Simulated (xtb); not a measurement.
xtb input (GFN2-xTB):

```bash
xtb mol.xyz --gfn 2 --sp --chrg 1 --uhf 0
```
mol.xyz:
```
3

Si    -0.00000000    -0.00000000    -1.18991524
C      0.00000000     0.00000000     0.65490404
N      0.00000000     0.00000000     1.81848417
```

Output:

```
           -------------------------------------------------
          |                Calculation Setup                |
           -------------------------------------------------

           -------------------------------------------------
          |                 G F N 2 - x T B                 |
           -------------------------------------------------

        Reference                      10.1021/acs.jctc.8b01176
      * Hamiltonian:
        H0-scaling (s, p, d)           1.850000    2.230000    2.230000
        zeta-weighting                 0.500000
      * Dispersion:
        s8                             2.700000
        a1                             0.520000
        a2                             5.000000
        s9                             5.000000
      * Repulsion:
        kExp                           1.500000    1.000000
        rExp                           1.000000
      * Coulomb:
        alpha                          2.000000
        third order                    shell-resolved
        anisotropic                    true
        a3                             3.000000
        a5                             4.000000
        cn-shift                       1.200000
        cn-exp                         4.000000
        max-rad                        5.000000

          ...................................................
          :                      SETUP                      :
          :.................................................:
          :  # basis functions                  18          :
          :  # atomic orbitals                  17          :
          :  # shells                            7          :
          :  # electrons                        12          :
          :  max. iterations                   250          :
          :  Hamiltonian                  GFN2-xTB          :
          :  restarted?                      false          :
          :  GBSA solvation                  false          :
          :  PC potential                    false          :
          :  electronic temp.          300.0000000     K    :
          :  accuracy                    1.0000000          :
          :  -> integral cutoff          0.2500000E+02      :
          :  -> integral neglect         0.1000000E-07      :
          :  -> SCF convergence          0.1000000E-05 Eh   :
          :  -> wf. convergence          0.1000000E-03 e    :
          :  Broyden damping             0.4000000          :
          :  net charge                          1          :
          :  unpaired electrons                  0          :
          ...................................................

 iter      E             dE          RMSdq      gap      omega  full diag
   1     -6.1389579 -0.613896E+01  0.203E+01    2.62       0.0  T
   2     -6.1883231 -0.493651E-01  0.182E+01    1.80       1.0  T
   3     -6.2840077 -0.956847E-01  0.135E+01    1.32       1.0  T
   4     -6.2758037  0.820407E-02  0.409E+00    1.88       1.0  T
   5     -6.3060870 -0.302834E-01  0.158E+00    1.60       1.0  T
   6     -6.3061539 -0.668778E-04  0.321E-01    1.64       1.0  T
   7     -6.3061527  0.115111E-05  0.191E-01    1.64       1.0  T
   8     -6.3061559 -0.316592E-05  0.103E-02    1.65       5.6  T
   9     -6.3061558  0.836885E-07  0.105E-02    1.65       5.5  T
  10     -6.3061560 -0.160803E-06  0.225E-03    1.65      25.7  T
  11     -6.3061560 -0.583385E-08  0.427E-04    1.65     135.1  T
  12     -6.3061560 -0.230520E-09  0.185E-04    1.65     312.9  T

   *** convergence criteria satisfied after 12 iterations ***

         #    Occupation            Energy/Eh            Energy/eV
      -------------------------------------------------------------
         1        2.0000           -0.9828721             -26.7453
         2        2.0000           -0.9008176             -24.5125
         3        2.0000           -0.7519712             -20.4622
         4        2.0000           -0.7519712             -20.4622
         5        2.0000           -0.7390685             -20.1111
         6        2.0000           -0.6721280             -18.2895 (HOMO)
         7                         -0.6114972             -16.6397 (LUMO)
         8                         -0.6114972             -16.6397
         9                         -0.4961015             -13.4996
        10                         -0.4961015             -13.4996
        11                         -0.4811246             -13.0921
       ...                                ...                  ...
        17                          0.7300796              19.8665
      -------------------------------------------------------------
                  HL-Gap            0.0606308 Eh            1.6498 eV
             Fermi-level           -0.6421372 Eh          -17.4734 eV

 SCC (total)                   0 d,  0 h,  0 min,  0.002 sec
 SCC setup                      ...        0 min,  0.000 sec (  2.775%)
 Dispersion                     ...        0 min,  0.000 sec (  1.210%)
 classical contributions        ...        0 min,  0.000 sec (  0.537%)
 integral evaluation            ...        0 min,  0.000 sec ( 14.897%)
 iterations                     ...        0 min,  0.001 sec ( 58.908%)
 molecular gradient             ...        0 min,  0.000 sec ( 17.571%)
 printout                       ...        0 min,  0.000 sec (  3.743%)

         :::::::::::::::::::::::::::::::::::::::::::::::::::::
         ::                     SUMMARY                     ::
         :::::::::::::::::::::::::::::::::::::::::::::::::::::
         :: total energy              -6.199011548981 Eh    ::
         :: gradient norm              0.059226995620 Eh/a0 ::
         :: HOMO-LUMO gap              1.649847239882 eV    ::
         ::.................................................::
         :: SCC energy                -6.306156007584 Eh    ::
         :: -> isotropic ES            0.140788356757 Eh    ::
         :: -> anisotropic ES         -0.007086942607 Eh    ::
         :: -> anisotropic XC          0.006676338850 Eh    ::
         :: -> dispersion             -0.001214287629 Eh    ::
         :: repulsion energy           0.107144458602 Eh    ::
         :: add. restraining           0.000000000000 Eh    ::
         :: total charge               1.000000000000 e     ::
         :::::::::::::::::::::::::::::::::::::::::::::::::::::

           -------------------------------------------------
          |                Property Printout                |
           -------------------------------------------------

    * Orbital Energies and Occupations

         #    Occupation            Energy/Eh            Energy/eV
      -------------------------------------------------------------
         1        2.0000           -0.9828721             -26.7453
         2        2.0000           -0.9008176             -24.5125
         3        2.0000           -0.7519712             -20.4622
         4        2.0000           -0.7519712             -20.4622
         5        2.0000           -0.7390685             -20.1111
         6        2.0000           -0.6721280             -18.2895 (HOMO)
         7                         -0.6114972             -16.6397 (LUMO)
         8                         -0.6114972             -16.6397
         9                         -0.4961015             -13.4996
        10                         -0.4961015             -13.4996
        11                         -0.4811246             -13.0921
        12                         -0.3499366              -9.5223
        13                         -0.3499366              -9.5223
        14                         -0.2875588              -7.8249
        15                         -0.2875588              -7.8249
Note: The following floating-point exceptions are signalling: IEEE_DENORMAL
normal termination of xtb
        16                          0.1299715               3.5367
        17                          0.7300796              19.8665
      -------------------------------------------------------------
                  HL-Gap            0.0606308 Eh            1.6498 eV
             Fermi-level           -0.6421372 Eh          -17.4734 eV

     #   Z          covCN         q      C6AA      α(0)
     1  14 Si       0.882     0.811   201.455    30.843
     2   6 C        1.792     0.099    28.744     8.665
     3   7 N        0.911     0.090    19.676     6.415

 Mol. C6AA /au·bohr⁶  :        559.061035
 Mol. C8AA /au·bohr⁸  :      28112.486154
 Mol. α(0) /au        :         45.923879

Wiberg/Mayer (AO) data.
largest (>0.10) Wiberg bond orders for each atom

 ---------------------------------------------------------------------------
     #   Z sym  total        # sym  WBO       # sym  WBO       # sym  WBO
 ---------------------------------------------------------------------------
     1  14 Si   1.353 --     2 C    1.119     3 N    0.234
     2   6 C    3.963 --     3 N    2.844     1 Si   1.119
     3   7 N    3.078 --     2 C    2.844     1 Si   0.234
 ---------------------------------------------------------------------------

Topologies differ in total number of bonds
Writing topology from bond orders to xtbtopo.mol

molecular dipole:
                 x           y           z       tot (Debye)
 q only:        0.000       0.000      -1.390
   full:        0.000       0.000      -1.779       4.521
molecular quadrupole (traceless):
                xx          xy          yy          xz          yz          zz
 q only:       -2.659       0.000      -2.659       0.000       0.000       5.319
  q+dip:       -2.371       0.000      -2.371       0.000       0.000       4.742
   full:        0.275      -0.000       0.275       0.000       0.000      -0.550

           -------------------------------------------------
          | TOTAL ENERGY               -6.199011548981 Eh   |
          | GRADIENT NORM               0.059226995620 Eh/α |
          | HOMO-LUMO GAP               1.649847239882 eV   |
           -------------------------------------------------

------------------------------------------------------------------------
------------------------------------------------------------------------
 total:
 SCF:
```

This state (charge 1, singlet) is run at the relaxed geometry of the species with charge 0 and multiplicity 2.
